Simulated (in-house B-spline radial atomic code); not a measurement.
## Lr³⁰⁺: [Xe] 4f14 5d5

Method: Dirac-Hartree-Fock, average of configuration, Fermi nucleus of rms radius 5.94651 fm. Calculated with a B-spline radial code for spherical atoms.

Screening seen three ways: the hydrogenic charge with the same mean radius, Z_r = [3n² - l(l+1)]/(2<r>), the one with the same energy, Z_e = n√(-2ε), and Slater's rules. Values are occupation-weighted means over j. An effective charge above Z reflects the relativistic contraction of the inner shells.

```tsv
shell	electrons	ε (eV)	<r> (bohr)	Z_r	Z_e	Slater
1s	2	-155070	0.01143	131.22	106.76	102.70
2s	2	-31214	0.04703	127.59	95.80	98.85
2p	6	-25678	0.04526	110.47	86.89	98.85
3s	2	-8891.7	0.1232	109.60	76.69	91.75
3p	6	-7349.8	0.1289	97.00	69.73	91.75
3d	10	-5930.8	0.1201	87.43	62.63	81.85
4s	2	-3070.9	0.2643	90.80	60.09	75.25
4p	6	-2551.7	0.2859	80.45	54.78	75.25
4d	10	-2017.8	0.2976	70.56	48.71	63.85
4f	14	-1538.4	0.2847	63.23	42.53	52.45
5s	2	-1328.7	0.5166	72.60	49.41	45.35
5p	6	-1137.9	0.5654	64.56	45.73	45.35
5d	5	-934.4	0.6177	55.86	41.44	33.60
```

The least bound orbital is 5d5/2 at -925.1 eV, and it is also the most diffuse (<r> = 0.6244 bohr).

Spin-orbit splittings of the orbital energies (j = l + 1/2 above j = l - 1/2 when positive): 2p 6836 eV, 3p 1637 eV, 3d 304.9 eV, 4p 460.5 eV, 4d 81.24 eV, 4f 22.91 eV, 5p 139.6 eV, 5d 23.34 eV.

For the 1s electron the small component carries 16.7 % of the norm, the zero-frequency Breit interaction raises the level by 766.3 eV, self-energy by 565.1 eV, and vacuum polarisation lowers it by 169.1 eV.

The density falls to 0.001 bohr⁻³ at 1.44 bohr; Σ<r²> = 8.2712 bohr² gives, by the non-relativistic formula and without the paramagnetism of open shells, a Langevin diamagnetic susceptibility of -6.551×10⁻⁶ cm³/mol.

Timing: a run of the calculation behind this took 1.1 s of wall time on one thread (processor not recorded).
